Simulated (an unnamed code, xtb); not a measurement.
One start relaxed at several levels (xtb for GFN2-xTB, else the unnamed code in def2-TZVP; the unnamed code runs restricted): GeF3Cl, start shape: square planar, trans Cl/F, F/F.

```xyz
5

Ge     0.0048    -0.0664     0.0609
Cl    -0.1126     1.5697    -1.4408
F     -1.6789     0.2391     0.5253
F      0.0983    -1.3707     1.2582
F      1.6884    -0.3718    -0.4035
```
Charge 0, spin multiplicity 1.

The start has about C2v symmetry, which a relaxation tends to keep; saddle points are then followed down their imaginary modes, and whether a run stops on one can hang on numerical noise. Bonds are judged by distance (1.2 times the sum of covalent radii, 1.32 for bridging hydrogen, 1.5 where pieces are held stiffly; atoms across a flat four-ring of two O, N, S or halogen bridges, and doubly bridged s-block atoms, are not joined).

```json
[
 {"level": "GFN2-xTB", "first stationary point": "minimum", "lowering from it (kcal/mol)": "0.0", "final structure": "same bonds, four-coordinate with largest angles of 116° and 116°", "point group": "C3v", "Cl–Ge bonds (Å)": "2.046", "F–Ge bonds (Å)": "1.708", "lowest mode (cm⁻¹)": "118", "rough cost (core-s, shared machine)": "-"},
 {"level": "PBE0-D3(BJ)", "first stationary point": "first-order saddle, 165i cm⁻¹", "lowering from it (kcal/mol)": "46.1", "final structure": "same bonds, tetrahedral", "point group": "C3v", "Cl–Ge bonds (Å)": "2.086", "F–Ge bonds (Å)": "1.698", "lowest mode (cm⁻¹)": "170", "rough cost (core-s, shared machine)": "300"}
]
```

GFN2-xTB: The run left the plane of its flat start without a push: numerical noise or an electronic solution of lower symmetry broke it.
